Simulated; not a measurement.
The same group exchange along the group B, Al, Ga.

Computed with an electronic-structure code on PBE0-D4/def2-TZVP structures; ΔE is electronic, products minus reactants. CBS: MP2 limit from def2 TZ/QZ plus the TZ coupled-cluster correction, frozen cores. For Br, Ga outer-core shells are correlated without core-valence functions, which leaves a few kJ/mol of doubt a bond. Scalar relativity is left out up to krypton. One conformer a species, not always the lowest.

Q: Order these by ΔE at CCSD(T)/CBS, lowest first. (Best estimate.)
A. `[Cl][Al]([Br])[Br]` + `OC(F)Cl` → `[F][Al]([Cl])[Br]` + `OC(Cl)Br`
B. `ClB(Br)Br` + `OC(F)Cl` → `FB(Cl)Br` + `OC(Cl)Br`
C. `[Cl][Ga]([Br])[Br]` + `OC(F)Cl` → `[F][Ga]([Cl])[Br]` + `OC(Cl)Br`

A: B (-0.56 eV), A (-0.12 eV), C (+0.59 eV).

Largest T1 diagnostic: 0.011, for `[F][Ga]([Cl])[Br]`.

Wall-clock times of runs on species here: PBE0-D4/def2-TZVP vibrational analysis (8 runs), 16 s to 5 min each. They ran on 2 to 4 threads of AMD EPYC 7R13 or Arm Neoverse V2 (where recorded), plus one NVIDIA H100 GPU for one of the runs. Some shared hosts and GPUs; development build.
